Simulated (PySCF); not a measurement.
## Isomers of C6H4F2: computed energies against enthalpies of formation

**What was measured.**

From CRC Handbook of Chemistry and Physics, for the gas at 298.15 K: enthalpy of formation of `Fc1ccc(F)cc1` -306.7 kJ/mol; enthalpy of formation of `Fc1ccccc1F` -293.8 kJ/mol.

The results are set against them at the end.

Differences of these values give the isomerisation enthalpies. Geometries: PBE0-D3(BJ)/def2-SVP; runs in PySCF, gas phase, with a dispersion term only where the level names one. Total electronic energies (Eh):

| SMILES | PBE0-D3(BJ)/def2-SVP | PBE0/pcSseg-1 |
| --- | --- | --- |
| Fc1ccc(F)cc1 | -429.95204 | -430.21591 |
| Fc1ccccc1F | -429.94686 | -430.21068 |

Geometry of `Fc1ccc(F)cc1` (Å):
```
atom  x, y, z in Å
F1    -2.169    0.113   -1.619
C2    -1.102    0.058   -0.823
C3    -0.698    1.204   -0.147
C4     0.418    1.145    0.685
C5     1.101   -0.058    0.822
F6     2.168   -0.112    1.619
C7     0.698   -1.204    0.147
C8    -0.418   -1.145   -0.685
H9    -1.260    2.130   -0.278
H10    0.766    2.023    1.231
H11    1.260   -2.131    0.279
H12   -0.766   -2.023   -1.231
```

Geometry of `Fc1ccccc1F` (Å):
```
atom  x, y, z in Å
F1    -1.507    2.218   -0.019
C2    -0.742    1.132   -0.010
C3     0.641    1.241   -0.017
C4     1.425    0.087   -0.007
C5     0.821   -1.168    0.010
C6    -0.570   -1.275    0.017
C7    -1.347   -0.126    0.007
F8    -2.673   -0.206    0.014
H9     1.084    2.239   -0.030
H10    2.513    0.175   -0.012
H11    1.431   -2.073    0.017
H12   -1.074   -2.244    0.029
```

Zero-point and thermal terms are left out, so the computed numbers are electronic energies.

## Comparison

Relative to `Fc1ccc(F)cc1`, the lowest by measurement, in kJ/mol (measured: enthalpies at 298.15 K; computed: electronic energies):

```csv
SMILES,measured,PBE0-D3(BJ)/def2-SVP,PBE0/pcSseg-1
Fc1ccc(F)cc1,0.0,0.0,0.0
Fc1ccccc1F,12.9,13.6,13.7
```

Measured values: -306.7 kJ/mol (298.15 K; CRC Handbook of Chemistry and Physics) for the first row; the others come from the same table. Unsigned miss: PBE0-D3(BJ)/def2-SVP 0.7, PBE0/pcSseg-1 0.8 kJ/mol. Where a level misses, the cause wasn't examined.

Wall time of the runs with 12 atoms in the input: PBE0/pcSseg-1 NMR shielding (2 runs), 15 to 18 s each; PBE0-D3(BJ)/def2-SVP geometry optimisation (2 runs), 50 to 52 s each. They ran on one thread of Intel Xeon at 2.3 GHz (where recorded). The times give a sense of scale, and aren't a controlled comparison. Some hosts were shared with other jobs, which can slow a run.
